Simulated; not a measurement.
(1) Predict a relaxed structure of Cu(NCMe)(N(SiH3)2) (C2H9CuN2Si2), charge 0, singlet, at r2SCAN-D4/def2-SVP.

Results:

(1) 
Cartesian coordinates in Å:
```
Cu 0.020 0.016 0.030
N 0.864 0.642 1.493
C 1.409 1.045 2.440
C 2.085 1.545 3.616
H 1.408 2.183 4.205
H 2.964 2.139 3.323
H 2.420 0.707 4.246
N -0.839 -0.619 -1.453
Si -0.693 0.304 -2.901
Si -1.718 -2.091 -1.277
H -0.040 -0.446 -4.030
H 0.149 1.524 -2.652
H -2.011 0.792 -3.438
H -3.184 -1.956 -1.588
H -1.621 -2.583 0.138
H -1.212 -3.203 -2.155
```
The metal has 2 neighbours: N 1.80 Å, N 1.83 Å. This is one stationary point.

The relaxation made no stability test and no search for a lower SCF solution.

Run time: the r2SCAN-D4/def2-SVP relaxation behind this (16 atoms in its input) took 28 s of wall time on 4 threads of Arm Neoverse V2. The host was shared, and the program was a development build.
